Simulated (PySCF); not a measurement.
Isomers C5H12FNSi2:

A. SMILES C(=C/C(=C)C)/N([SiH3])[SiH2]F
B. `C1C(/C=C\N([SiH2]F)[SiH3])C1`
C. SMILES C=C(F)[Si@@H]1C[C@@H]1N(C)[SiH3]

Spectrum 1. 1H NMR (300 MHz, computed): δ 5.68 (m, 1H), 4.83 (s, 3H), 4.78 (m, 1H), 3.21 (m, 1H), 2.99 (m, 1H), 2.67 (s, 3H), 1.36 (m, 1H), 0.81 (m, 1H). 13C{1H} NMR (computed): δ 176.9 (C), 112.8 (CH2), 45.6 (CH3), 44.5 (CH), 10.4 (CH2).

Spectrum 2. 1H NMR (300 MHz, computed): δ 6.04 (m, 1H), 6.01 (m, 1H), 5.65 (br s, 1H), 5.37 (br s, 1H), 5.05 (m, 2H), 4.73 (s, 3H), 2.02 (s, 3H). 13C{1H} NMR (computed): δ 150.5 (C), 142.6 (CH), 129.4 (CH2), 123.5 (CH), 25.3 (CH3).

Spectrum 3. 1H NMR (300 MHz, computed): δ 5.90 (m, 1H), 5.20 (m, 2H), 4.98 (s, 3H), 4.46 (m, 1H), 1.65 (m, 1H), 0.91 (m, 2H), 0.37 (m, 2H). 13C{1H} NMR (computed): δ 131.8 (CH), 131.3 (CH), 14.6 (CH), 10.8 (CH2).

- geometry from GFN2-xTB
- NMR shieldings at PBE0/pcSseg-1/GIAO
- run in PySCF
- one computed conformer, relativity neglected, rapidly exchanging positions averaged, isolated molecule

Shifts are taken against calculated references (same method and geometry level): 1H (σ = 31.72 ppm) and 13C (σ = 186.93 ppm) vs TMS. Splittings of carbon signals by F and P are missing where no couplings were computed. Where no couplings were computed, multiplicities follow the n + 1 count of equivalent neighbours, and m marks all less simple cases (inequivalent or close neighbours, rings, F or P nearby). Shifts are as computed. Against solution values, carbons near 30 ppm lie about +3 ppm off and those near 130 ppm about +5 ppm. Of 1211 compounds with measured shifts, 218 miss one by over three times the rms of a fit or turn the order of signals round; such compounds aren't used in these exercises.

Which spectrum belongs to which compound?

Answers

1–C, 2–A, 3–B.

- Spectrum 1 (C): 5 13C signals; δC 112.8 is a terminal =CH2 carbon; δC 45.6 is a methyl carbon bonded to N.
- Spectrum 2 (A): 5 13C signals; δC 150.5 is a fully substituted alkene carbon; δC 142.6 is an alkene carbon bearing nitrogen.
- Spectrum 3 (B): 4 13C signals; δC 131.8 is an alkene carbon bearing nitrogen; δC 14.6 is a three-membered-ring carbon.

Time and hardware: 3 timed runs behind this (PBE0/pcSseg-1 NMR shielding; inputs of 21 atoms) took 71 s to 2.5 min of wall time each, on one thread of AMD EPYC or AMD EPYC 7R43. The hosts were shared, so the times are rough.
